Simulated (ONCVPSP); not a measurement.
# What one change does to a pseudopotential (lawrencium (Lr), ONCV)

| Property | Result |
| --- | --- |
| Element | lawrencium |
| Generator | ONCVPSP 4.0.1 |
| Type | optimised norm-conserving Vanderbilt (ONCV) |
| Functional | PBE |
| Relativity | fully relativistic |
| Frozen core | [Xe] 4f14 5d10 |
| Valence charge | 25 |
| Reference configuration | 5f13 6s2 6p6 6d1 7s2 7p1 |
| Partial waves | 6s+7s: rc 1.85 bohr, ncon 4, nbas 8, qcut 5.1 1/bohr, 2 projectors; 6p+7p: rc 2.20 bohr, ncon 4, nbas 8, qcut 5.6 1/bohr, 2 projectors; 6d: rc 2.50 bohr, ncon 4, nbas 8, qcut 3.3 1/bohr, 2 projectors, debl 2.3 Ha; 5f: rc 0.90 bohr, ncon 5, nbas 9, qcut 12.4 1/bohr, 2 projectors, debl 2.5 Ha |
| Local potential | polynomial inside 0.85 bohr (lpopt 5, dvloc0 1 Ha) |
| Core correction | Teter function, fcfact 3.5, rcfact 1.5 |

Open shells are filled in proportion to 2j + 1.

All-electron outer shells of the reference configuration (PBE, scalar-relativistic, ld1.x):

```
shell  level (eV)  outermost node (bohr)  outermost maximum (bohr)
   5p     -328.45                   0.34                      0.58
   5d     -166.89                   0.36                      0.64
   6s      -78.09                   0.62                      1.07
   6p      -35.57                   0.72                      1.30
   5f      -19.58                   0.35                      0.76
   7s       -7.24                   1.38                      2.73
   6d       -4.16                   0.85                      1.90
   7p       -2.03                   1.79                      4.02
```

Change: reference 5f14 6s2 6p6 7s2; waves 6p: rc 2.20 bohr, ncon 4, nbas 8, qcut 5.6 1/bohr, 2 projectors, debl 2.9 Ha; d scattering state at 0.3 Ha: rc 2.50 bohr, ncon 4, nbas 8, qcut 3.3 1/bohr, 2 projectors, debl 2.3 Ha. In the d channel the program set the typed energies aside and used 0.050, 2.350 Ha (j = l + 1/2; the other j can differ).

Cutoffs: the cutoffs (Ha) at which the residual kinetic energy of the hardest occupied pseudo-wave falls to 1 and 0.1 mHa per electron; they do not see the model core or the augmentation charge, which bear on the density cutoff. Errors are all-electron minus pseudo energies relative to the spin-unpolarised reference configuration.

What does the change do?

The potential gets neither clearly harder nor softer (348 Ha and 411 Ha → 345 Ha and 410 Ha); both files keep a bound ghost (d, p, s).

```csv
quantity,base,changed
"cutoff, loose",348 Ha,345 Ha
"cutoff, tight",411 Ha,410 Ha
bound ghosts,"s, p3/2, p1/2, d3/2","s, p3/2, p1/2, d3/2"
GHOST(+) flags under 300 eV,d5/2 at 153.7 eV,d5/2 at 145.9 eV
"largest error over its own tests, meV",-66,+1.3
s: phases at 1.88 bohr within 0.05 rad from the reference energy up to (Ha; the scan ends near 5),4.5,4.4
p3/2: phases at 2.24 bohr within 0.05 rad from the reference energy up to (Ha; the scan ends near 5),to the end of the scan,to the end of the scan
p1/2: phases at 2.24 bohr within 0.05 rad from the reference energy up to (Ha; the scan ends near 5),to the end of the scan,to the end of the scan
d5/2: phases at 2.54 bohr within 0.05 rad from the reference energy up to (Ha; the scan ends near 5),to the end of the scan,to the end of the scan
d3/2: phases at 2.54 bohr within 0.05 rad from the reference energy up to (Ha; the scan ends near 5),to the end of the scan,to the end of the scan
f7/2: phases at 0.91 bohr within 0.05 rad from the reference energy up to (Ha; the scan ends near 5),to the end of the scan,to the end of the scan
f5/2: phases at 0.91 bohr within 0.05 rad from the reference energy up to (Ha; the scan ends near 5),to the end of the scan,to the end of the scan
"rms error of d²Exc/dni dnj with the model core, mHa",2.48,2.59
```

 A true bound ghost makes a file unfit for plane-wave use even where its test errors are small: the radial tests pick states by their node count and pass the ghost by.

Cost: of two timed runs behind this, the shorter took 8.8 s of wall time and the longer 9.9 s, on one thread (processor not recorded).
